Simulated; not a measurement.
AlH2(NMe2) (C₂H₈AlN), relaxed as a singlet with RKS PBE0-D4/def2-SVP, starting from the GFN2-xTB geometry. Force threshold 0.02 eV/Å.

Start:

```
atom    x (Å)    y (Å)    z (Å)
 Al1  -0.1215  -1.2695  -1.3708
  H2   1.1429  -1.9247  -1.9655
  H3  -1.4903  -1.6836  -1.9507
  N4  -0.0046  -0.0583  -0.0500
  C5   0.0125   1.3833  -0.2684
  C6   0.0854  -0.3667   1.3720
  H7  -0.8287   1.8712   0.2356
  H8  -0.0620   1.5791  -1.3393
  H9   0.9399   1.8303   0.1062
 H10   0.0761  -1.4501   1.5013
 H11   1.0099   0.0296   1.8058
 H12  -0.7596   0.0595   1.9237
```

Task: Estimate the energy that the relaxation releases and the steps that it takes.

Result: 14.9 kcal/mol, in 14 steps; 21 s on 4 threads of Arm Neoverse V1 on a shared host. The force fell under the threshold at step 13, but the optimiser went on. No frequencies were taken in this run, so the end may be a saddle point.

Task: Does the start keep its bonding?

Result: By distances, no bond broke or formed. The bond that changes most is Al1–H3, from 1.54 to 1.59 Å (atoms count from 1).

Task: Predict the relaxed structure.

Result: 
```csv
atom,x (Å),y (Å),z (Å)
Al1,-0.1197,-1.2658,-1.3615
H2,0.1931,-2.7754,-0.9834
H3,-0.5131,-0.7442,-2.8084
N4,-0.0058,-0.0531,-0.0563
C5,-0.2574,1.3538,-0.2503
C6,0.3473,-0.3749,1.3047
H7,-1.0901,1.7157,0.3850
H8,-0.5223,1.5662,-1.2978
H9,0.6285,1.9702,0.0020
H10,0.5306,-1.4545,1.4197
H11,1.2637,0.1564,1.6302
H12,-0.4548,-0.0943,2.0162
```
Bond lengths: 2 × C–N 1.44 Å; 1 × Al–N 1.79 Å; 6 × C–H 1.10 to 1.11 Å; 2 × Al–H 1.59 Å.
